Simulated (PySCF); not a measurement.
Structure problem from calculated spectra and properties.

Formula: C3ClF3O.

| Property | Result |
| --- | --- |
| NMR, other nuclei | isotropic shieldings of nuclei other than C and H, by class: -118 (1 O), 244 (3 F), 874 (1 Cl) ppm [GIAO PBE0/pcSseg-1] |
| Dipole | 1.17 D [CAM-B3LYP/def2-SVPD] |
| Polarisability | 54.7 au [CAM-B3LYP/def2-SVPD] |
| Rotational structure | rotational constants A, B, C: 2.023, 1.565, 1.041 GHz [GFN2-xTB] |
| Triplet | lowest triplet excitation (Tamm–Dancoff): 2.58 eV [TDA CAM-B3LYP/def2-SVPD] |
| UV, first state | lowest singlet excitation: 2.98 eV (415 nm, f = 0.000) [TDDFT CAM-B3LYP/def2-SVPD] |
| XPS | Cl2p3/2 207.5, C1s 293.4, C1s 295.4, C1s 299.1, O1s 541.0, F1s 694.3 (×3), Cl1s 2830.1 eV [ΔSCF SCAN, pcX-2 on the ionised atom, pcseg-1 elsewhere, spin-free X2C, 2p3/2 from a spin–orbit splitting computed afterwards within the 2p shell] |
| 13C NMR | chemical shifts (computed TMS as zero) by class: 205.4 (1 C), 133.8 (1 C), 63.4 (1 C) ppm [GIAO PBE0/pcSseg-1] |
| UV, strongest line | among the 8 lowest singlet transitions: S5 at 7.32 eV (169 nm, f = 0.123) [TDDFT CAM-B3LYP/def2-SVPD] |

The electronic properties come from PySCF, for the isolated species, density fitting. Levels stand in brackets. NMR shifts are as computed; neighbouring signals can stand in another order in a measured spectrum. Geometry: GFN2-xTB; no solvent, vibrations or thermal averaging. Each NMR value is the plain mean over a class of atoms that symmetry, rotation or inversion makes alike.

Q: Propose a structure and show how it fits.

A: Numbering: `[O:1]=[C:2]=[C:3]([Cl:4])[C:5]([F:6])([F:7])[F:8]`. Its formula, C3ClF3O, gives 2 degrees of unsaturation: 0 rings and 2 π bonds in the structure found. 3 carbons fall into 3 classes; from least to most shielded: central carbon of a ketene [C2] (205.4 ppm), CF3 carbon [C5] (133.8 ppm), outer carbon of cumulated double bonds [C3] (63.4 ppm). The other shieldings belong to: -118 ppm, oxygen bonded to C [O1]; 244 ppm, fluorine of a CF3 group [F6/F7/F8]; 874 ppm, vinyl chlorine [Cl4]. The core levels belong to: Cl2p3/2 207.5 eV, vinyl chlorine [Cl4]; C1s 293.4 eV, outer carbon of cumulated double bonds [C3]; C1s 295.4 eV, central carbon of a ketene [C2]; C1s 299.1 eV, CF3 carbon [C5]; O1s 541.0 eV, oxygen bonded to C [O1]; F1s 694.3 eV, fluorine of a CF3 group [F6/F7/F8]; Cl1s 2830.1 eV, vinyl chlorine [Cl4]. One atom of each topological class was ionised and stands for its class. The hole state at 295.4 eV has ⟨S²⟩ = 0.85 against 0.75, so that value is less sure. S1 is mainly HOMO→LUMO (weight 0.97); the largest Löwdin shares of the orbital it empties are 0.33 on the outer carbon of cumulated double bonds, 0.29 on the vinyl chlorine, 0.17 on the oxygen bonded to C and 0.16 on the central carbon of a ketene, of the orbital it fills 0.34 on the central carbon of a ketene, 0.28 on the oxygen bonded to C, 0.19 on the vinyl chlorine and 0.12 on the outer carbon of cumulated double bonds. The optimised geometry has point group Cs and is an asymmetric top. Structure: `O=C=C(Cl)C(F)(F)F`. Computed isomers that give other values at the same levels: `O=C(Cl)C(F)=C(F)F` (13C chemical shifts (computed TMS as zero) by class: 171.3 (1 C), 169.4 (1 C), 131.2 (1 C) ppm). The assignments are read from this structure; whether some other isomer fits the data as well wasn't checked.

The values belong to the conformer `[O:1]=[C:2]=[C:3]([Cl:4])[C:5]([F:6])([F:7])[F:8]`: C2–C3–C5–F6 -120°.

Cost: 4 timed runs behind this (inputs of 8 atoms) took 14 to 50 s of wall time each, on one thread of Arm Neoverse V1 (where recorded). Among them: PBE0/pcSseg-1 NMR shielding (2 runs), 14 to 38 s each; TDDFT CAM-B3LYP/def2-SVPD, 27 s. The times give a sense of scale, and aren't a controlled comparison. Some hosts were shared with other jobs.
